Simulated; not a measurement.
Removal energies from the flerovium ion Fl25+, [Hg] 5f(5/2: 6, 7/2: 3), by Delta-SCF beside the eigenvalue of the level emptied. Calculated with a radial shooting solver on a logarithmic mesh with Libxc functionals: Dirac Kohn-Sham, BLYP, spin-unpolarised, spherical densities, finite nucleus; Fermi nuclear charge, rms radius of each element as measured or else 0.836 A^(1/3) + 0.57 fm. Sub-shells are occupied by j as written (lower j first in brackets).

removed from                                  final configuration  Delta-SCF (eV)  -eigenvalue (eV)
5f7/2                                     [Hg] 5f(5/2: 6, 7/2: 2)          666.60            648.62
5f5/2                                     [Hg] 5f(5/2: 5, 7/2: 3)          676.10            657.89
6s1/2                       [Xe] 4f14 5d10 5f(5/2: 6, 7/2: 3) 6s1          696.08            681.82
5d5/2         [Xe] 4f14 5d(3/2: 4, 5/2: 5) 5f(5/2: 6, 7/2: 3) 6s2          879.38            860.15

Run times: 5 timed runs behind this took 0.23 s of wall time each, on one thread (processor not recorded).
